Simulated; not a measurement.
Effect of the nuclear size on the francium ion Fr3+, [Hg] 6p4. Method: Dirac Kohn-Sham, exchange-only LDA, spin-unpolarised, spherical densities, finite nucleus; open shells are shared between the two j in proportion to 2j + 1; Fermi nuclear charge, rms radius 5.6951 fm; computed with a radial shooting solver on a logarithmic mesh with Libxc functionals. The rms radius is varied about that value; shifts are against it.

rms radius (fm)  total energy shift (eV)  density at nucleus (e/bohr^3)  1s1/2 shift (meV)  2s1/2 shift (meV)  5p1/2 shift (meV)  6s1/2 shift (meV)  6p1/2 shift (meV)  6p3/2 shift (meV)  7s1/2 (empty) shift (meV)
4.6073                             -77.8                      4.521e+06             -30600              -4890             -0.257              -11.8              0.519               1.30                      -2.67
5.1939                             -36.9                       4.26e+06             -14500              -2320             -0.126              -5.60              0.246              0.616                      -1.27
5.6951                                 0                      4.069e+06              0.000              0.000              0.000              0.000              0.000              0.000                      0.000
5.8887                              14.7                      4.002e+06               5780                924              0.052               2.23             -0.098             -0.245                      0.505
6.6917                              78.3                      3.755e+06              30800               4920              0.291               11.9             -0.518              -1.31                       2.69

Slopes of the eigenvalues against <r^2> in GHz/fm^2, as finite differences over the two radii next to the reference (eigenvalue slopes, not the field-shift constants of lines): 1s1/2 637000, 2s1/2 102000, 5p1/2 5.60, 6s1/2 246, 6p1/2 -10.8, 6p3/2 -27.0, 7s1/2 (empty) 55.6.

Run times: 5 timed runs behind this took 0.19 s of wall time each, on one thread (processor not recorded).
